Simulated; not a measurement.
Values are calculated unless marked as measured or tabulated.
All-electron atom: Si X in [He] 2s2 2p1. Level of theory: non-relativistic Kohn-Sham, LDA (Slater exchange, Perdew-Wang correlation), spin-unpolarised, spherical densities, point nucleus (a radial shooting solver on a logarithmic mesh with Libxc functionals).

Normalised radial functions P(r) = r R(r), r in bohr:

r	3s	3p
0.005016	0.0734	0.0014
0.006963	0.0991	0.0027
0.009744	0.1332	0.0052
0.01353	0.1750	0.0098
0.01893	0.2261	0.0184
0.02628	0.2807	0.0337
0.03677	0.3326	0.0614
0.05145	0.3632	0.1087
0.07142	0.3454	0.1825
0.09995	0.2432	0.2938
0.1387	0.0361	0.4328
0.1942	-0.2684	0.5721
0.2695	-0.5491	0.6240
0.3771	-0.6051	0.4637
0.5278	-0.2240	0.0004
0.7326	0.4806	-0.6200
1.025	1.0177	-1.0204
1.423	0.9040	-0.8640
1.991	0.3955	-0.3847
2.765	0.0783	-0.0810
3.869	0.0050	-0.0057

3s (empty): eigenvalue -155.40 eV, 2 radial nodes at r = 0.145, 0.591 bohr, <r> = 1.20 bohr, 90 % of the charge inside 1.75 bohr. 3p (empty): eigenvalue -146.43 eV, 1 radial node at r = 0.528 bohr, <r> = 1.17 bohr, 90 % of the charge inside 1.73 bohr.

The run behind this needed 0.04 s (wall time) on one thread (processor not recorded).
